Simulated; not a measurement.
Lr XLV, 59 electrons, occupied as [Kr] 4d10 4f13.

All-electron calculation, Dirac Kohn-Sham, exchange-only PBE, spin-unpolarised, spherical densities, finite nucleus; open shells fill j = l - 1/2 first; Fermi nuclear charge, rms radius 5.95 fm (estimated from 0.836 A^(1/3) + 0.57 fm). Program: a radial shooting solver on a logarithmic mesh with Libxc functionals.

Energy parts (hartree):
| part | energy |
|---|---|
| total | -36631.3188 |
| kinetic | 48470.4143 |
| electron-nucleus | -93996.6580 |
| Hartree | 9415.9342 |
| exchange | -521.0093 |

Orbitals (lengths in bohr, moments of r in powers of bohr; r(max) is where P^2 peaks; r(90%) holds 90 % of the orbital's charge):
orbital,occ.,eigenvalue (hartree),r(max),r(90%),<1/r>,<r^4>,small-component weight
1s1/2,2,-5695.469,0.006496,0.0215,152.6,1.047e-07,1.67e-01
2s1/2,2,-1162.726,0.04044,0.0752,39.74,0.00001329,4.03e-02
2p1/2,2,-1129.993,0.02770,0.0643,39.89,7.252e-06,4.07e-02
2p3/2,4,-878.6816,0.03818,0.0800,26.03,0.00001714,3.25e-02
3s1/2,2,-348.1664,0.1150,0.182,14.26,0.0004682,1.41e-02
3p1/2,2,-332.7431,0.1054,0.174,14.21,0.0003857,1.41e-02
3p3/2,4,-272.8076,0.1258,0.203,10.52,0.0007155,1.17e-02
3d3/2,4,-248.6912,0.09578,0.180,10.42,0.0004372,1.16e-02
3d5/2,6,-237.4149,0.1010,0.188,9.774,0.0005164,1.11e-02
4s1/2,2,-135.7636,0.2528,0.374,6.214,0.008490,5.52e-03
4p1/2,2,-128.4711,0.2473,0.373,6.123,0.008276,5.44e-03
4p3/2,4,-111.2783,0.2842,0.423,4.870,0.01378,4.55e-03
4d3/2,4,-99.84783,0.2695,0.419,4.717,0.01301,4.35e-03
4d5/2,6,-96.76249,0.2793,0.432,4.493,0.01475,4.15e-03
4f5/2,6,-81.92674,0.2289,0.411,4.290,0.01171,3.83e-03
4f7/2,7,-81.01434,0.2330,0.417,4.206,0.01238,3.75e-03
5s1/2,0,-70.01665,0.4857,0.674,3.177,0.09204,2.47e-03
5p1/2,0,-66.66621,0.4890,0.683,3.107,0.09671,2.40e-03
5p3/2,0,-60.45364,0.5451,0.750,2.647,0.1419,2.13e-03

The highest occupied level is 4f7/2 at -2204.5 eV. The density falls to 0.001 e/bohr^3 at r = 0.91 bohr. Summed over all electrons, <r^2> = 3.128 bohr^2, which gives a Langevin (diamagnetic) susceptibility term of -2.48 x 10^-6 cm^3/mol. For comparison, the ionisation energy in NIST's Atomic Spectra Database is 2100 eV (theoretical). In exact Kohn-Sham theory the highest level is minus the ionisation energy, but local and semilocal functionals leave it too shallow, through self-interaction and a potential that decays too fast; potentials with the right tail come closer.

Beside tabulated values, note that spin-unpolarised runs miss the spin-polarisation part of the exchange energy of open shells.

Cost: the run behind this took 0.1 s of wall time on one thread (processor not recorded).
